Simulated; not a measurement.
All-electron atom: the strontium ion Sr4+ in [Ar] 3d9 4s2 4p4 4f1 (not the ground configuration).

Method: Dirac Kohn-Sham, RPBE, spin-unpolarised, spherical densities, finite nucleus; open shells fill j = l - 1/2 first; Fermi nuclear charge, rms radius 4.224 fm; computed with a radial shooting solver on a logarithmic mesh with Libxc functionals.

Energy parts (hartree):
part                       energy
total                 -3169.57262
kinetic                3265.61904
electron-nucleus      -7564.67171
Hartree                1232.14792
exchange-correlation   -102.66787

Orbitals (lengths in bohr, moments of r in powers of bohr; <r^-3> diverges for s and p1/2; r(max) is where P^2 peaks):
orbital,occ.,eigenvalue (hartree),<r^2>,r(max),<r^-3>,<1/r>,small-component weight
1s1/2,2,-588.3759,0.002066,0.02553,-,39.00,1.91e-02
2s1/2,2,-82.18736,0.03498,0.1452,-,8.783,3.84e-03
2p1/2,2,-75.04632,0.02668,0.1137,-,8.752,3.83e-03
2p3/2,4,-72.53242,0.02808,0.1172,1713,8.412,3.73e-03
3s1/2,2,-14.91280,0.2720,0.4338,-,2.966,9.90e-04
3p1/2,2,-12.31971,0.2742,0.4223,-,2.861,9.39e-04
3p3/2,4,-11.92343,0.2854,0.4310,273.0,2.780,9.11e-04
3d3/2,4,-7.39408,0.2809,0.3703,37.97,2.576,8.02e-04
3d5/2,5,-7.32326,0.2847,0.3729,36.54,2.555,7.94e-04
4s1/2,2,-3.44651,1.756,1.134,-,1.086,2.23e-04
4p1/2,2,-2.72617,2.082,1.213,-,0.9880,1.91e-04
4p3/2,2,-2.66763,2.151,1.234,40.59,0.9682,1.86e-04
4d3/2,0,-1.58739,3.394,1.476,3.970,0.7610,1.24e-04
4d5/2,0,-1.58010,3.424,1.483,3.831,0.7573,1.23e-04
4f5/2,1,-0.73944,9.703,2.449,0.1447,0.4135,3.76e-05
4f7/2,0,-0.73930,9.709,2.450,0.1444,0.4133,3.76e-05
5s1/2,0,-1.25792,8.539,2.614,-,0.4799,6.49e-05
5p1/2,0,-1.04880,10.66,2.916,-,0.4289,5.44e-05
5p3/2,0,-1.03553,10.93,2.955,9.231,0.4227,5.34e-05
5f5/2,0,-0.44501,35.25,5.737,0.07499,0.2479,2.14e-05
5f7/2,0,-0.44493,35.26,5.738,0.07478,0.2478,2.14e-05

The highest occupied level is 4f5/2 at -20.121 eV. The configuration is held as typed, so some empty levels lie below it. The electron density at the nucleus is 6.107e+04 e/bohr^3. Summed over all electrons, <r^2> = 26.70 bohr^2, which gives a Langevin (diamagnetic) susceptibility term of -21.1 x 10^-6 cm^3/mol.

Timing: the run behind this took 0.17 s of wall time on one thread (processor not recorded).
